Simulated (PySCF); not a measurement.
```xyz
7

B      1.2884    -0.2567     0.3735
C      0.3835     0.8006     0.0979
B     -0.9767     0.9075    -0.2911
B     -0.2934    -0.6124    -0.0707
H      2.3409    -0.6841     0.6804
H     -1.9417     1.5174    -0.5763
H     -0.8009    -1.6723    -0.1971
```

Charge 0, multiplicity 1.

Q: Give the Mulliken and meta-Löwdin atomic charges from PBE0-D3(BJ)/def2-TZVP in PySCF 2.14.0.

A: 
```
atom  Mulliken (e)  meta-Löwdin (e)
----  ------------  ---------------
B1           -0.08            -0.01
C2            0.08            -0.10
B3           -0.08            -0.01
B4           -0.17            -0.08
H5            0.08             0.06
H6            0.08             0.06
H7            0.08             0.08
```
